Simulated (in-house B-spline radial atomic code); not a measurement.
Orbital energies and mean radii along the 8-electron series, configuration [He] 2s2 2p4. The effective charge is n√(-2ε), a non-relativistic measure. Computed with a B-spline radial code for spherical atoms: Dirac-Hartree-Fock, average of the configuration, finite nuclei.

For ions that NIST doesn't list, the configuration is carried over from the isoelectronic series.

| ion | Z | energy of 2p3/2 (Eh) | mean radius of 2p3/2 (bohr) | energy of 2s1/2 (Eh) | mean radius of 2s1/2 (bohr) | energy of 1s1/2 (Eh) | mean radius of 1s1/2 (bohr) | energy of 2p1/2 (Eh) | mean radius of 2p1/2 (bohr) | effective charge of 2p3/2 |
| --- | --- | --- | --- | --- | --- | --- | --- | --- | --- | --- |
| Hs100+ | 108 | -1364.36 | 0.045172 | -1729.12 | 0.042381 | -6902.38 | 0.010493 | -1704.17 | 0.033178 | 104.47 |
| Mt101+ | 109 | -1391.97 | 0.04469 | -1774.5 | 0.041661 | -7070.04 | 0.010318 | -1749.52 | 0.032527 | 105.53 |
| Ds102+ | 110 | -1419.89 | 0.044217 | -1821.06 | 0.04095 | -7241.58 | 0.010144 | -1796.1 | 0.031881 | 106.58 |
| Rg103+ | 111 | -1448.12 | 0.043752 | -1868.89 | 0.040244 | -7417.3 | 0.0099704 | -1843.98 | 0.031241 | 107.63 |
| Cn104+ | 112 | ? | ? | ? | ? | ? | ? | ? | ? | ? |
| Fl106+ | 114 | ? | ? | ? | ? | ? | ? | ? | ? | ? |
| Mc107+ | 115 | -1564.11 | 0.04197 | -2073.21 | 0.037497 | -8161.35 | 0.0092941 | -2049.69 | 0.028725 | 111.86 |
| Lv108+ | 116 | ? | ? | ? | ? | ? | ? | ? | ? | ? |
| Ts109+ | 117 | -1623.97 | 0.041123 | -2184.02 | 0.036163 | -8560.6 | 0.0089642 | -2162.14 | 0.027489 | 113.98 |
| Og110+ | 118 | -1654.38 | 0.04071 | -2241.83 | 0.035505 | -8767.77 | 0.0088009 | -2221.1 | 0.026876 | 115.04 |

Q: Fill in the row of Cn104+.

A: energy of 2p3/2 (Eh): -1476.65; mean radius of 2p3/2 (bohr): 0.043295; energy of 2s1/2 (Eh): -1917.94; mean radius of 2s1/2 (bohr): 0.039547; energy of 1s1/2 (Eh): -7596.84; mean radius of 1s1/2 (bohr): 0.0097992; energy of 2p1/2 (Eh): -1893.21; mean radius of 2p1/2 (bohr): 0.030605; effective charge of 2p3/2: 108.69.

Q: Fill in the row of Fl106+.

A: energy of 2p3/2 (Eh): -1534.64; mean radius of 2p3/2 (bohr): 0.042404; energy of 2s1/2 (Eh): -2020.02; mean radius of 2s1/2 (bohr): 0.038174; energy of 1s1/2 (Eh): -7968.61; mean radius of 1s1/2 (bohr): 0.0094612; energy of 2p1/2 (Eh): -1995.98; mean radius of 2p1/2 (bohr): 0.029348; effective charge of 2p3/2: 110.8.

Q: Fill in the row of Lv108+.

A: energy of 2p3/2 (Eh): -1593.88; mean radius of 2p3/2 (bohr): 0.041543; energy of 2s1/2 (Eh): -2127.82; mean radius of 2s1/2 (bohr): 0.036827; energy of 1s1/2 (Eh): -8358.46; mean radius of 1s1/2 (bohr): 0.0091286; energy of 2p1/2 (Eh): -2105.04; mean radius of 2p1/2 (bohr): 0.028106; effective charge of 2p3/2: 112.92.

Q: How does the screening of 2p3/2 change?

A: Z less the effective charge goes from 3.53 at Z = 108 to 2.96 at Z = 118.

Time and hardware: 10 timed runs behind this needed 0.25 to 0.6 s of wall time each (median 0.37 s), on one thread (processor not recorded).
